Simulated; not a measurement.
Reaction (ligand exchange at the Si–F bond): `F[SiH2]F` + `NC[SiH3]` → `F[SiH2]NC[SiH3]` + H–F

Computed with an electronic-structure code on PBE0-D4/def2-TZVP structures; ΔE is electronic, products minus reactants. CCSD(T)/CBS adds triple-zeta CCSD(T) − MP2 to the extrapolated MP2 energy (def2 sets, frozen cores). This one scheme is used for every species. Each species was taken in one conformer, which may not be the lowest.

```csv
species,SCS-MP2/def2-QZVPP energy (Eh)
`F[SiH2]F`,-489.91231
`NC[SiH3]`,-385.95093
`F[SiH2]NC[SiH3]`,-775.46754
H–F,-100.36288
```

**Question.** Work out ΔE.

**Answer.** ΔE = (-775.46754) + (-100.36288) − (-489.91231) − (-385.95093) = 0.03282 Eh = +0.89 eV. CCSD(T)/CBS gives +0.83 eV.

Largest T1 diagnostic among the species: 0.012.

The D4 term adds −0.14 eV with B3LYP and −0.08 eV with PBE0; it sums over pairs of atoms, weighted by their polarisabilities, and B3LYP, whose exchange is more repulsive, gets the larger term. In def2-TZVPP, CCSD(T) changes the Hartree–Fock value by −0.25 eV (the triples alone add −0.04 eV) and MP2 changes it by −0.27 eV.

B3LYP here is the variant with VWN-RPA as its local correlation; programs differ in this.

Wall-clock times of runs on species here (2 to 13 atoms): PBE0-D4/def2-TZVPP single point (4 runs), 0.15 to 2.2 s each; MP2/def2-QZVPP single point (2 runs), 14 to 27 s each. They ran on 2 to 4 threads of Arm Neoverse V2 or Intel Xeon 6975P-C (where recorded). Some hosts were shared, and the program was a development build.
